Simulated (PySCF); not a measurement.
**Stationary points of [AtS2]+**

All numbers come from PBE0 in PySCF with At def2-TZVP with ECP60, S def2-TZVP; scalar-relativistic core potentials, no spin–orbit coupling; density-fitted integrals.

Relaxations began from a few typed shapes. The search is not exhaustive: other isomers or separated fragments can lie lower, and high-lying points may rest on an excited occupation.

```json
{"spin": "singlet", "group": "C2v", "bonds": "At–S 2.297 Å (×2)", "angles": "S–At–S 112.1°", "imaginary modes (cm⁻¹)": "none", "ΔE (kJ/mol)": "0.0", "ΔE with ZPE (kJ/mol)": "0.0"}
{"spin": "singlet", "group": "D∞h", "bonds": "At–S 2.402 Å (×2)", "angles": "S–At–S 180.0°", "imaginary modes (cm⁻¹)": "229i, 229i", "ΔE (kJ/mol)": "171.6", "ΔE with ZPE (kJ/mol)": "–"}
```

The lowest minimum found is the singlet C2v: At–S 2.297 Å (×2); S–At–S 112.1°.

Counting electrons, astatine keeps 2 of its valence electrons outside its bonds, so the VSEPR class is AX2E1 and the expected shape is bent (C2v), as computed.

For the lowest minimum: spin–orbit coupling, left out here, can matter for elements this heavy.

Time and hardware: of two timed runs behind this (inputs of 3 atoms), the shorter took 14 s of wall time and the longer 18 s, on 4 threads (processor not recorded).
